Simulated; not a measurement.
Values are calculated unless marked as measured or tabulated.
Rn4+, 82 electrons, occupied as [Hg] 6p2.

Code: a radial shooting solver on a logarithmic mesh with Libxc functionals. Model: Dirac Kohn-Sham, PBE, spin-unpolarised, spherical densities, finite nucleus; open shells are shared between the two j in proportion to 2j + 1; Fermi nuclear charge, rms radius 5.6915 fm.

Energy parts (hartree):
| part | energy |
|---|---|
| total | -23608.2188 |
| kinetic | 27966.0282 |
| electron-nucleus | -60011.4318 |
| Hartree | 8860.0282 |
| exchange-correlation | -422.8433 |

Orbitals (lengths in bohr, moments of r in powers of bohr; <r^-3> diverges for s and p1/2):
orbital,occ.,eigenvalue (hartree),<1/r>,<r^2>,<r^4>,<r^-3>
1s1/2,2,-3616.124,109.2,0.0003154,2.787e-07,-
2s1/2,2,-659.2235,27.24,0.004698,0.00003909,-
2p1/2,2,-634.6763,27.20,0.003278,0.00002275,-
2p3/2,4,-533.5983,21.08,0.004452,0.00003891,27700
3s1/2,2,-162.8704,9.968,0.03039,0.001400,-
3p1/2,2,-151.6512,9.882,0.02747,0.001201,-
3p3/2,4,-128.7904,8.274,0.03371,0.001780,6674
3d3/2,4,-110.4467,8.175,0.02553,0.001149,1178
3d5/2,6,-105.6599,7.830,0.02721,0.001290,940.5
4s1/2,2,-40.04910,4.253,0.1436,0.02967,-
4p1/2,2,-35.08807,4.145,0.1446,0.03080,-
4p3/2,4,-29.34152,3.590,0.1741,0.04450,1690
4d3/2,4,-21.28110,3.401,0.1776,0.04924,274.7
4d5/2,6,-20.21020,3.280,0.1875,0.05475,213.8
4f5/2,6,-9.68974,2.975,0.1936,0.06999,49.68
4f7/2,8,-9.43086,2.929,0.1990,0.07392,46.86
5s1/2,2,-8.97673,1.822,0.6623,0.6222,-
5p1/2,2,-7.17608,1.706,0.7390,0.7916,-
5p3/2,4,-5.97239,1.504,0.8981,1.171,350.8
5d3/2,4,-3.37797,1.258,1.251,2.438,43.22
5d5/2,6,-3.21275,1.215,1.330,2.756,33.10
6s1/2,2,-2.26914,0.7500,3.391,16.29,-
6p1/2,0.666667,-1.78560,0.6634,4.256,26.01,-
6p3/2,1.33333,-1.59099,0.5964,5.122,37.40,57.01

The highest occupied level is 6p3/2 at -43.293 eV. The density falls to 0.001 e/bohr^3 at r = 3.55 bohr. For comparison, the ionisation energy in NIST's Atomic Spectra Database is 53 eV (theoretical). In exact Kohn-Sham theory the highest level is minus the ionisation energy, but local and semilocal functionals leave it too shallow, through self-interaction and a potential that decays too fast; potentials with the right tail come closer.

Beside tabulated values, note that spin-unpolarised runs miss the spin-polarisation part of the exchange energy of open shells.

Cost: the calculation behind this took 0.22 s (wall time) on one thread (processor not recorded).
